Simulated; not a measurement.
Values are calculated unless marked as measured or tabulated.
Species: Fl. Configuration: [Rn] 5f14 6d10 7s2 7p2 (a chosen configuration; the ground configuration is not known). Code: a radial shooting solver on a logarithmic mesh with Libxc functionals. Model: scalar-relativistic Kohn-Sham, exchange-only LDA, spin-polarised, spherical densities, finite nucleus; open shells are filled with parallel spins first (spin-orbit coupling, left out, can overturn this in heavy ions); Fermi nuclear charge, rms radius 6.1 fm (estimated from 0.836 A^(1/3) + 0.57 fm).

Normalised radial functions P(r) = r R(r), r in bohr:

```
   r/bohr * 6d down (the largest magnitude, 0.876, reaches the edge; | marks zero)
0.0006111                             *
0.0008416                             *
 0.001168                             *
 0.001622                             *
 0.002251                             *
   0.0031                             *
 0.004304                             *
 0.005975                             *
 0.008294                             *
  0.01142                             *
  0.01586                             |*
  0.02201                             | *
  0.03031                             |   *
  0.04208                             |     *
  0.05841                             |      *
  0.08109                             |     *
   0.1117                             |*
    0.155                      *      |
   0.2152                    *        |
   0.2987                             |*
   0.4114                             |            *
   0.5711                             |         *
   0.7928                   *         |
    1.101  *                          |
    1.516  *                          |
    2.104            *                |
    2.921                      *      |
    4.022                           * |
    5.583                             *
    7.751                             *
    10.76                             *
```

6d down: eigenvalue -15.838 eV, 3 radial nodes at r = 0.116, 0.293, 0.682 bohr, <r> = 1.54 bohr, 90 % of the charge inside 2.29 bohr.

The run behind this took 0.4 s on one thread (processor not recorded).
